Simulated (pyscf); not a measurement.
Single points on ωB97X-D3(BJ)/def2-SVP structures (PySCF, gas phase).

### Question
How much does it cost (ΔH, 298 K, ωB97M-D3(BJ)/def2-TZVP) to split `[O]=[CH][O][Bi]([OH])[OH]` at its Bi–O bond into •O–CH=O + HO–Bi•–OH?

### Answer
Bi–O to •O–CH=O + HO–Bi•–OH: 83.3 kcal/mol. The 7 functionals that were run give +75.7 (PBE) to +87.5 kcal/mol (ωB97X-D3(BJ)/def2-TZVP). The radicals are drawn with the spin at the cut bond; how far it spreads was not checked. •O–CH=O lies 15.1 kcal/mol over its isomer O=C•–OH (electronic energy, ωB97M-D3(BJ)/def2-TZVP). Other isomers of HO–Bi•–OH were not searched in full and may lie lower. Elements past Kr carry the def2 core potentials, without spin-orbit coupling.
